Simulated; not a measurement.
Reactions of `N[Si](O)(Cl)Br`.

Isolated molecules relaxed with PBE0-D4/def2-TZVP; ΔE leaves out vibrations. CCSD(T)/CBS is the MP2 limit (def2-TZVPP, def2-QZVPP) plus CCSD(T) − MP2 in def2-TZVPP, frozen cores. This one scheme is used for every species, atoms too. Functionals use def2-TZVPP. B3LYP here is the variant with VWN-RPA as its local correlation; programs differ in this. Open shells (•) are unrestricted, without spin–orbit coupling. Spin–orbit coupling would lower the free atoms: clearly for Br. def2 core potentials past Kr. For Br, Sb, Sn outer-core shells are correlated without core-valence functions, so the limit isn't a true one: a few kJ/mol of doubt a bond, and 10 to 20 or more in all where bonds break to atoms. Scalar relativity is left out up to krypton. Each species was taken in one conformer, which may not be the lowest.

```csv
reaction,CCSD(T)/CBS(def2) (kJ/mol)
`N[Si](O)(Cl)Br` + `BrC1BC1` → `O[SiH](Cl)Br` + `NB1CC1Br`,-64
`N[Si](O)(Cl)Br` + `C[CH2][Sn][Br]` → `CC[Si](N)(O)Cl` + `[Br][Sn][Br]`,-88
`N[Si](O)(Cl)Br` + H₂ → `N[SiH](Cl)Br` + H₂O,?
`N[Si](O)(Cl)Br` + NH₃ → `N[Si](N)(O)Br` + HCl,25
`N[Si](O)(Cl)Br` + `OC[SiH2][SbH2]` → `N[Si](O)(Cl)[SbH2]` + `OC[SiH2]Br`,?
`N[Si](O)(Cl)Br` + HCl → `N[Si](O)(Cl)Cl` + HBr,-5
`N[Si](O)(Cl)Br` + `C[SiH]` → `C[Si](N)(O)Br` + `[SiH]Cl`,?
`N[Si](O)(Cl)Br` + H–F → `O[Si](F)(Cl)Br` + NH₃,-72
`N[Si](O)(Cl)Br` → Br• + `N[Si](O)Cl`•,436
`N[Si](O)(Cl)Br` → `[OH]`• + `N[Si](Cl)Br`•,563
```

Question: Fill in the missing values. (Best estimate.)

Answer: the program gave: `N[Si](O)(Cl)Br` + H₂ → `N[SiH](Cl)Br` + H₂O: +88.5 kJ/mol; `N[Si](O)(Cl)Br` + `OC[SiH2][SbH2]` → `N[Si](O)(Cl)[SbH2]` + `OC[SiH2]Br`: +4.3 kJ/mol; `N[Si](O)(Cl)Br` + `C[SiH]` → `C[Si](N)(O)Br` + `[SiH]Cl`: -45.7 kJ/mol.

Largest T1 diagnostic: 0.013, for `[SiH]Cl`.

Wall times of runs on species here (2 to 14 atoms): PBE0-D4/def2-TZVPP single point (26 runs), 0.05 to 9.5 s each on 2 to 4 threads; PBE0-D4/def2-TZVP vibrational analysis (23 runs), 0.15 s to 3.6 min each on 2 to 4 threads, plus one NVIDIA H100 GPU for 2 of the runs. They ran on various AMD EPYC, Arm Neoverse and Intel Xeon processors (where recorded). Some hosts and some GPUs were shared with other jobs. The program was a development build.
